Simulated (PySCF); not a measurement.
Computed, not measured: delta-SCF UKS SCAN, pcX-2 on the ionised atom, pcseg-1 elsewhere, spin-free X2C (PySCF). Geometries: PBE0-D3(BJ)/def2-SVP; isolated species, one conformer each. Values against the vacuum level. The 2p values add to the ΔSCF energy of one spin-free hole a correction within the shell (spin–orbit coupling, ligand field).

(1) Rank by computed C 1s binding energy, lowest first.
A. C3 in `[CH3:1][SiH2:2]/[CH:3]=[CH:4]/[SiH3:5]`
B. C6 in `[CH3:1][C:2](=[S:3])[Si@H:4]1[CH2:5][CH2:6][SiH2:7][O:8]1`
C. C3 in `[CH3:1][SiH:2]1[CH2:3][SiH2:4][CH2:5]1`
D. C2 in `[CH2:1]=[CH:2][S:3][SiH3:4]`
E. C1 in `[CH2:1]1[CH2:2][SiH2:3][SiH2:4][CH2:5]1`

(2) Order these sites by rising Si 1s binding energy.
A. Silicon in `C=CS[SiH3]`
B. Si2 in `[OH:1][SiH2:2][SiH:3]([SiH3:4])[SiH3:5]`
C. Si4 in `[CH3:1][SiH:2]1[CH2:3][SiH2:4][CH2:5]1`
D. Silicon in `C1C[SiH2][SiH2]C1`

(3) Rank by computed Si 2p3/2 binding energy, lowest first.
A. Silicon in `C1C[SiH2][SiH2]C1`
B. Silicon in `C=CS[SiH3]`
C. Si4 in `[OH:1][SiH2:2][SiH:3]([SiH3:4])[SiH3:5]`
D. Si4 in `[CH3:1][C:2](=[S:3])[Si@H:4]1[CH2:5][CH2:6][SiH2:7][O:8]1`

Answers

(1) C (289.31 eV), A (290.02 eV), B (290.34 eV), E (290.63 eV), D (291.28 eV).

The highest is bonded to S, C (double bond) and H, the lowest to 2 H and 2 Si; the range is 1.97 eV.

(2) D (1845.72 eV), C (1846.12 eV), B (1846.80 eV), A (1847.14 eV).

The highest is bonded to S and 3 H, the lowest to C, 2 H and Si; the range is 1.42 eV.

(3) A (106.04 eV), C (106.42 eV), D (106.96 eV), B (107.34 eV).

The highest is bonded to S and 3 H, the lowest to C, 2 H and Si; the range is 1.30 eV.

1 of these hole states is spin-contaminated (⟨S²⟩ 0.86, against 0.75; counted from 0.85) and less certain.

Timing: 6 timed runs behind this (inputs of 10 to 18 atoms) took 31 s to 2.6 min of wall time each (median 44 s), on one thread of Arm Neoverse V1 or Arm Neoverse V2 (where recorded). Some hosts were shared with other jobs, which can slow a run.
